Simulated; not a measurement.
Computed order of ionisation of bromine. At each step one electron was removed from each of the four highest sub-shells of the ion before, moves of one valence electron (up to charge 6) and the configuration listed by NIST were tried, and the lowest configuration was kept. Method: scalar-relativistic Kohn-Sham, PBE, spin-polarised, spherical densities, finite nucleus; Fermi nuclear charge, rms radius of each element as measured or else 0.836 A^(1/3) + 0.57 fm; computed with a radial shooting solver on a logarithmic mesh with Libxc functionals. Open shells are filled with parallel spins first.

| species | lowest configuration found | NIST configuration | margin to the next tried (eV) | IE (eV) | NIST IE (eV) | kind |
|---|---|---|---|---|---|---|
| Br | [Ar] 3d10 4s2 4p5 | same | 12.300 | 11.850 | 11.814 | exp. |
| Br+ | [Ar] 3d10 4s2 4p4 | same | 12.944 | 21.250 | 21.591 | exp. |
| Br2+ | [Ar] 3d10 4s2 4p3 | same | 13.663 | 35.124 | 34.87 | exp. |
| Br3+ | [Ar] 3d10 4s2 4p2 | same | 10.659 | 46.911 | 47.78 | exp. |
| Br4+ | [Ar] 3d10 4s2 4p1 | same | 12.185 | 59.112 | 59.60 | exp. |
| Br5+ | [Ar] 3d10 4s2 | same | 14.090 | 88.013 | 87.39 | exp. |
| Br6+ | [Ar] 3d10 4s1 | same | 16.554 | 104.26 | 103.0 | semi-emp. |
| Br7+ | [Ar] 3d10 | same | 67.779 | 192.60 | 192.6 | exp. |
| Br8+ | [Ar] 3d9 | same | 107.44 | 227.19 | 224 | theory |
| Br9+ | [Ar] 3d8 | same | 107.39 | 263.46 | 261 | theory |
| Br10+ | [Ar] 3d7 | same | 107.12 | 301.30 | 301 | theory |
| Br11+ | [Ar] 3d6 | same | 106.62 | 340.57 | 338 | theory |
| Br12+ | [Ar] 3d5 | same | 105.89 | 393.74 | 393 | theory |
| Br13+ | [Ar] 3d4 | same | 92.342 | 437.55 | 436 | theory |

Reference values: NIST Atomic Spectra Database (exp. = measured, semi-emp. = semi-empirical, theory = theoretical value adopted there). Open shells are spherical and high-spin; term and fine-structure splittings are not resolved.

Cost: 15 timed runs behind this took 0.16 to 5.3 s of wall time each (median 0.17 s), on one thread (processor not recorded).
